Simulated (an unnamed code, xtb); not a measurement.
# Ranking isomers of C2H6FSi

7 gas-phase structures of C2H6FSi, found in a search over its isomers (lower ones may exist). Each was relaxed with GFN2-xTB; where two conformers were screened, the lower at r2SCAN-D4/def2-SVP is listed:

A. `[CH2][Si@H](C)F`, a doublet
B. `[CH2]C[SiH2]F`, a doublet
C. `C[C@H](F)[SiH2]`, a doublet
D. `FCC[SiH2]`, a doublet
E. `CC[SiH]F`, a doublet
F. `C[CH][SiH2]F`, a doublet
G. `C[Si](C)F`, a doublet

Q: Which do you expect lowest at r2SCAN-D4/def2-SVP, and how would the others follow?

A: Calculated order at r2SCAN-D4/def2-SVP: G (0.0), A (9.5), E (14.2), F (18.2), B (21.6), D (56.7), C (60.0) kcal/mol.

Energies above the lowest of each column, in kcal/mol; the last columns are at B3LYP/6-31G* geometries and were run for some of them only (a dash: not run or not comparable):

| structure | GFN2-xTB | HF/STO-3G | r2SCAN-D4/def2-SVP | B3LYP/6-31G* | CCSD(T)/def2-SVP + ΔMP2/def2-TZVPP |
| --- | --- | --- | --- | --- | --- |
| G | 4.2 | 0.0 | 0.0 | 0.0 | 0.0 |
| A | 15.3 | 4.8 | 9.5 | 9.0 | 8.2 |
| E | 0.0 | 13.9 | 14.2 | 12.8 | 13.2 |
| F | 3.0 | 15.1 | 18.2 | 16.5 | – |
| B | 10.0 | 19.3 | 21.6 | – | – |
| D | 38.9 | 35.8 | 56.7 | – | – |
| C | 39.7 | 36.7 | 60.0 | – | – |

CCSD(T)/def2-SVP + ΔMP2/def2-TZVPP puts G lowest of those it was run on; GFN2-xTB picks E. Flexible structures stand in one conformer each, not always the lowest. Frequencies (B3LYP/6-31G*) were run for A, E, G alone. Open shells are spin-unrestricted. ΔMP2 is the change of the MP2 energy from the smaller to the larger basis.

Over these structures GFN2-xTB departs from r2SCAN-D4/def2-SVP by 8.5 kcal/mol on average once a common shift is removed. The r2SCAN-D4/def2-SVP energy: about 3.9 s on a shared host (unnamed code, xtb 6.7.1 (Pople sets with spherical d functions)).

Hardware used for the timed runs behind this: one thread of Intel Xeon Platinum 8259CL (Skylake/Cascade Lake). The machines were shared with other jobs. The unnamed code was a development build.
